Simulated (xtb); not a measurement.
xtb input:

```bash
xtb mol.xyz --gfnff --opt tight --chrg 0 --uhf 1
```
mol.xyz:
```
2

Ni    -0.00000000    -0.00000000    -0.05083923
H      0.00000000     0.00000000     1.42349857
```

Task: Predict the final energy.

Result: -0.06156 Eh (GFN-FF).
